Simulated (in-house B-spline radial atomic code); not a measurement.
Inner levels of dubnium as electrons are removed. A shift is the extra binding of the orbital against the neutral atom ([Rn] 5f14 6d3 7s2). The density at the nucleus is averaged over the nuclear charge. Computed with an all-electron radial atomic-structure program (B-spline basis): Dirac-Hartree-Fock, average of the configuration, finite nuclei.

For ions that NIST doesn't list, the configuration is carried over from the isoelectronic series.

```json
{"ion": "Db51+", "configuration": "[Kr] 4d10 4f8", "shift of 2p3/2 (eV)": "2328.72", "shift of 3p1/2 (eV)": "2284.91", "shift of 3d5/2 (eV)": "2276.18", "radius of 2p3/2 (bohr)": "0.048093", "radius of 3p1/2 (bohr)": "0.11072", "radius of 3d5/2 (bohr)": "0.1188", "Σ<r²> (bohr²)": "2.4117", "change of density at nucleus (bohr⁻³)": "-44763.5"}
{"ion": "Db52+", "configuration": "[Kr] 4d10 4f7", "shift of 2p3/2 (eV)": "2433.3", "shift of 3p1/2 (eV)": "2388.94", "shift of 3d5/2 (eV)": "2379.26", "radius of 2p3/2 (bohr)": "0.048095", "radius of 3p1/2 (bohr)": "0.11068", "radius of 3d5/2 (bohr)": "0.1187", "Σ<r²> (bohr²)": "2.3147", "change of density at nucleus (bohr⁻³)": "-42901.2"}
{"ion": "Db53+", "configuration": "[Kr] 4d10 4f6", "shift of 2p3/2 (eV)": "2539.34", "shift of 3p1/2 (eV)": "2494.33", "shift of 3d5/2 (eV)": "2483.66", "radius of 2p3/2 (bohr)": "0.048096", "radius of 3p1/2 (bohr)": "0.11064", "radius of 3d5/2 (bohr)": "0.1186", "Σ<r²> (bohr²)": "2.2204", "change of density at nucleus (bohr⁻³)": "-40988.6"}
{"ion": "Db54+", "configuration": "[Kr] 4d10 4f5", "shift of 2p3/2 (eV)": "?", "shift of 3p1/2 (eV)": "?", "shift of 3d5/2 (eV)": "?", "radius of 2p3/2 (bohr)": "?", "radius of 3p1/2 (bohr)": "?", "radius of 3d5/2 (bohr)": "?", "Σ<r²> (bohr²)": "?", "change of density at nucleus (bohr⁻³)": "?"}
{"ion": "Db55+", "configuration": "[Kr] 4d10 4f4", "shift of 2p3/2 (eV)": "2755.81", "shift of 3p1/2 (eV)": "2709.14", "shift of 3d5/2 (eV)": "2696.39", "radius of 2p3/2 (bohr)": "0.0481", "radius of 3p1/2 (bohr)": "0.11055", "radius of 3d5/2 (bohr)": "0.11839", "Σ<r²> (bohr²)": "2.0393", "change of density at nucleus (bohr⁻³)": "-37012.3"}
{"ion": "Db56+", "configuration": "[Kr] 4d10 4f3", "shift of 2p3/2 (eV)": "2866.23", "shift of 3p1/2 (eV)": "2818.55", "shift of 3d5/2 (eV)": "2804.71", "radius of 2p3/2 (bohr)": "0.048101", "radius of 3p1/2 (bohr)": "0.11051", "radius of 3d5/2 (bohr)": "0.11828", "Σ<r²> (bohr²)": "1.9524", "change of density at nucleus (bohr⁻³)": "-34948.6"}
{"ion": "Db57+", "configuration": "[Kr] 4d10 4f2", "shift of 2p3/2 (eV)": "2978.1", "shift of 3p1/2 (eV)": "2929.29", "shift of 3d5/2 (eV)": "2914.32", "radius of 2p3/2 (bohr)": "0.048103", "radius of 3p1/2 (bohr)": "0.11046", "radius of 3d5/2 (bohr)": "0.11817", "Σ<r²> (bohr²)": "1.8679", "change of density at nucleus (bohr⁻³)": "-32834.4"}
{"ion": "Db58+", "configuration": "[Kr] 4d10 4f1", "shift of 2p3/2 (eV)": "3091.43", "shift of 3p1/2 (eV)": "3041.35", "shift of 3d5/2 (eV)": "3025.21", "radius of 2p3/2 (bohr)": "0.048104", "radius of 3p1/2 (bohr)": "0.11041", "radius of 3d5/2 (bohr)": "0.11806", "Σ<r²> (bohr²)": "1.7855", "change of density at nucleus (bohr⁻³)": "-30669.5"}
{"ion": "Db59+", "configuration": "[Kr] 4d10", "shift of 2p3/2 (eV)": "3206.21", "shift of 3p1/2 (eV)": "3154.74", "shift of 3d5/2 (eV)": "3137.39", "radius of 2p3/2 (bohr)": "0.048106", "radius of 3p1/2 (bohr)": "0.11035", "radius of 3d5/2 (bohr)": "0.11794", "Σ<r²> (bohr²)": "1.7053", "change of density at nucleus (bohr⁻³)": "-28454.2"}
{"ion": "Db60+", "configuration": "[Kr] 4d9", "shift of 2p3/2 (eV)": "?", "shift of 3p1/2 (eV)": "?", "shift of 3d5/2 (eV)": "?", "radius of 2p3/2 (bohr)": "?", "radius of 3p1/2 (bohr)": "?", "radius of 3d5/2 (bohr)": "?", "Σ<r²> (bohr²)": "?", "change of density at nucleus (bohr⁻³)": "?"}
{"ion": "Db61+", "configuration": "[Kr] 4d8", "shift of 2p3/2 (eV)": "?", "shift of 3p1/2 (eV)": "?", "shift of 3d5/2 (eV)": "?", "radius of 2p3/2 (bohr)": "?", "radius of 3p1/2 (bohr)": "?", "radius of 3d5/2 (bohr)": "?", "Σ<r²> (bohr²)": "?", "change of density at nucleus (bohr⁻³)": "?"}
{"ion": "Db62+", "configuration": "[Kr] 4d7", "shift of 2p3/2 (eV)": "3568.6", "shift of 3p1/2 (eV)": "3486.53", "shift of 3d5/2 (eV)": "3464.52", "radius of 2p3/2 (bohr)": "0.04808", "radius of 3p1/2 (bohr)": "0.11011", "radius of 3d5/2 (bohr)": "0.11767", "Σ<r²> (bohr²)": "1.4379", "change of density at nucleus (bohr⁻³)": "-19362.4"}
{"ion": "Db63+", "configuration": "[Kr] 4d6", "shift of 2p3/2 (eV)": "3691.71", "shift of 3p1/2 (eV)": "3598.98", "shift of 3d5/2 (eV)": "3575.37", "radius of 2p3/2 (bohr)": "0.048071", "radius of 3p1/2 (bohr)": "0.11003", "radius of 3d5/2 (bohr)": "0.11754", "Σ<r²> (bohr²)": "1.352", "change of density at nucleus (bohr⁻³)": "-16237.2"}
{"ion": "Db64+", "configuration": "[Kr] 4d5", "shift of 2p3/2 (eV)": "3815.96", "shift of 3p1/2 (eV)": "3712.36", "shift of 3d5/2 (eV)": "3687.13", "radius of 2p3/2 (bohr)": "0.048062", "radius of 3p1/2 (bohr)": "0.10995", "radius of 3d5/2 (bohr)": "0.1174", "Σ<r²> (bohr²)": "1.2675", "change of density at nucleus (bohr⁻³)": "-13064.9"}
{"ion": "Db65+", "configuration": "[Kr] 4d4", "shift of 2p3/2 (eV)": "3941.36", "shift of 3p1/2 (eV)": "3826.66", "shift of 3d5/2 (eV)": "3799.79", "radius of 2p3/2 (bohr)": "0.048053", "radius of 3p1/2 (bohr)": "0.10986", "radius of 3d5/2 (bohr)": "0.11726", "Σ<r²> (bohr²)": "1.1846", "change of density at nucleus (bohr⁻³)": "-9844.9"}
{"ion": "Db66+", "configuration": "[Kr] 4d3", "shift of 2p3/2 (eV)": "4067.91", "shift of 3p1/2 (eV)": "3941.89", "shift of 3d5/2 (eV)": "3913.34", "radius of 2p3/2 (bohr)": "0.048043", "radius of 3p1/2 (bohr)": "0.10977", "radius of 3d5/2 (bohr)": "0.11711", "Σ<r²> (bohr²)": "1.1031", "change of density at nucleus (bohr⁻³)": "-6577.8"}
{"ion": "Db67+", "configuration": "[Kr] 4d2", "shift of 2p3/2 (eV)": "4195.62", "shift of 3p1/2 (eV)": "4058.03", "shift of 3d5/2 (eV)": "4027.8", "radius of 2p3/2 (bohr)": "0.048033", "radius of 3p1/2 (bohr)": "0.10968", "radius of 3d5/2 (bohr)": "0.11697", "Σ<r²> (bohr²)": "1.023", "change of density at nucleus (bohr⁻³)": "-3263"}
{"ion": "Db68+", "configuration": "[Kr] 4d1", "shift of 2p3/2 (eV)": "4324.47", "shift of 3p1/2 (eV)": "4175.09", "shift of 3d5/2 (eV)": "4143.16", "radius of 2p3/2 (bohr)": "0.048023", "radius of 3p1/2 (bohr)": "0.10959", "radius of 3d5/2 (bohr)": "0.11682", "Σ<r²> (bohr²)": "0.94433", "change of density at nucleus (bohr⁻³)": "99"}
{"ion": "Db69+", "configuration": "[Ar] 3d10 4s2 4p6", "shift of 2p3/2 (eV)": "4454.46", "shift of 3p1/2 (eV)": "4293.07", "shift of 3d5/2 (eV)": "4259.41", "radius of 2p3/2 (bohr)": "0.048013", "radius of 3p1/2 (bohr)": "0.1095", "radius of 3d5/2 (bohr)": "0.11667", "Σ<r²> (bohr²)": "0.86701", "change of density at nucleus (bohr⁻³)": "3508.9"}
{"ion": "Db70+", "configuration": "[Ar] 3d10 4s2 4p5", "shift of 2p3/2 (eV)": "4586.21", "shift of 3p1/2 (eV)": "4410.24", "shift of 3d5/2 (eV)": "4376.4", "radius of 2p3/2 (bohr)": "0.048003", "radius of 3p1/2 (bohr)": "0.1095", "radius of 3d5/2 (bohr)": "0.11652", "Σ<r²> (bohr²)": "0.79154", "change of density at nucleus (bohr⁻³)": "1483.7"}
```

Problem. Fill in the row of Db54+.

Solution. shift of 2p3/2 (eV): 2646.85; shift of 3p1/2 (eV): 2601.06; shift of 3d5/2 (eV): 2589.38; radius of 2p3/2 (bohr): 0.048098; radius of 3p1/2 (bohr): 0.1106; radius of 3d5/2 (bohr): 0.1185; Σ<r²> (bohr²): 2.1286; change of density at nucleus (bohr⁻³): -39025.7.

Problem. Fill in the row of Db60+.

Solution. shift of 2p3/2 (eV): 3325.85; shift of 3p1/2 (eV): 3264.41; shift of 3d5/2 (eV): 3245.52; radius of 2p3/2 (bohr): 0.048098; radius of 3p1/2 (bohr): 0.11027; radius of 3d5/2 (bohr): 0.11794; Σ<r²> (bohr²): 1.6145; change of density at nucleus (bohr⁻³): -25470.6.

Problem. Fill in the row of Db61+.

Solution. shift of 2p3/2 (eV): 3446.65; shift of 3p1/2 (eV): 3375; shift of 3d5/2 (eV): 3354.57; radius of 2p3/2 (bohr): 0.048089; radius of 3p1/2 (bohr): 0.11019; radius of 3d5/2 (bohr): 0.11781; Σ<r²> (bohr²): 1.5254; change of density at nucleus (bohr⁻³): -22440.2.

Time and hardware: 21 timed runs behind this needed 0.51 to 2.5 s of wall time each (median 0.74 s), on one thread (processor not recorded).
